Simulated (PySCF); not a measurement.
Planning a core-ionisation job on `[AlH]([NH]C)[O]C`.

Method: delta-SCF UKS B3LYP, pcX-2 on the ionised atom, pcseg-1 elsewhere, spin-free X2C (PySCF 2.14.0). Geometry: PBE0-D3(BJ)/def2-SVP. Work: ΔSCF core ionisation, 6 holes, density fitting. A driver script takes a list of jobs; this job's settings line and coordinates (Å) are shown.

Command:
```bash
OMP_NUM_THREADS=1 python probes_run.py task.json out
```

Input:
```
{"job": {"kind": "xps", "xc": "B3LYP"}, "charge": 0, "multiplicity": 1}
C     -2.639573    -0.374674    -0.480254
N     -1.198617    -0.445260    -0.483553
Al    -0.065671     0.566551     0.431934
O      1.578198     0.298862     0.268355
C      2.940388     0.147693     0.210250
H     -2.978794     0.434940     0.186312
H     -3.064134    -0.159927    -1.479205
H     -3.117884    -1.303923    -0.116742
H     -0.848686    -1.180634    -1.089500
H     -0.636999     1.695121     1.378204
H      3.466680     1.114018     0.324083
H      3.261198    -0.290218    -0.753600
H      3.309474    -0.520793     1.010564
```

Hardware: Arm Neoverse V2, one thread, no GPU, shared host with 96 logical CPUs at a one-minute load of 53. PySCF's memory limit was set to 1760 MB.

The basis has 156 functions.

Estimate the wall time.

About 40 s. The run took 85 SCF cycles in all, 6.7 s a hole on average.

How much memory does it need at the peak?

About 0.63 GiB. Peak memory is the resident size of the whole Python process, interpreter and libraries included.

Other jobs ran on the host; a repeat could differ by tens of per cent or more.
